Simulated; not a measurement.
Results of a calculation; reference values are marked as such.
Species: the copper ion Cu3+. Configuration: [Ar] 3d8.

Code: a radial shooting solver on a logarithmic mesh with Libxc functionals. Model: scalar-relativistic Kohn-Sham, exchange-only r2SCAN, spin-polarised, spherical densities, finite nucleus; open shells are filled with parallel spins first; meta-GGA in the generalised Kohn-Sham scheme; Fermi nuclear charge, rms radius 3.8823 fm.

Energy parts (hartree):
| part | energy |
|---|---|
| total | -1651.38773 |
| kinetic | 1677.24287 |
| electron-nucleus | -3935.31253 |
| Hartree | 671.92678 |
| exchange | -65.24485 |

Orbitals (lengths in bohr, moments of r in powers of bohr; <r^-3> diverges for s and p1/2; r(max) is where P^2 peaks):
orbital  occ.  eigenvalue (hartree)  <r^-3>       <r^4>      <r>   r(max)
1s up       1             -327.9986       -  0.00003449  0.05214  0.03412
1s down     1             -327.9990       -  0.00003449  0.05214  0.03412
2s up       1             -41.18064       -    0.007394   0.2349   0.1964
2s down     1             -41.11541       -    0.007357   0.2346   0.1964
2p up       3             -35.69580   705.7    0.005546   0.2065   0.1583
2p down     3             -35.64659   707.2    0.005510   0.2062   0.1582
3s up       1              -6.09330       -      0.5240   0.7038   0.6109
3s down     1              -5.96298       -      0.5319   0.7060   0.6117
3p up       3              -4.44765   92.04      0.6947   0.7348   0.6167
3p down     3              -4.31853   90.85      0.7120   0.7384   0.6180
3d up       5              -1.81371   9.133       1.912   0.8472   0.5897
3d down     3              -1.68993   8.886       2.170   0.8663   0.5943
4s up       0              -1.21162       -       36.14    2.077    1.829
4s down     0              -1.17748       -       39.03    2.118    1.863
4p up       0              -0.89899   8.338       69.78    2.434    2.124
4p down     0              -0.87653   7.733       75.64    2.486    2.166

The highest occupied level is 3d down at -45.985 eV. Spin moment in Bohr magnetons: 2. The density falls to 0.001 e/bohr^3 at r = 2.64 bohr. Summed over all electrons, <r^2> = 12.84 bohr^2, which gives a Langevin (diamagnetic) susceptibility term of -10.2 x 10^-6 cm^3/mol. The electron density at the nucleus is 2.239e+04 e/bohr^3 (large components only). The spin density at the nucleus is -0.543 e/bohr^3 (1s 0.006, 2s -2.089, 3s 1.541). For comparison, the ionisation energy in NIST's Atomic Spectra Database is 57.38 eV (semi-empirical). In exact Kohn-Sham theory the highest level is minus the ionisation energy, but local and semilocal functionals leave it too shallow, through self-interaction and a potential that decays too fast; potentials with the right tail come closer.

Run time: the run behind this took 0.15 s of wall time on one thread (processor not recorded).
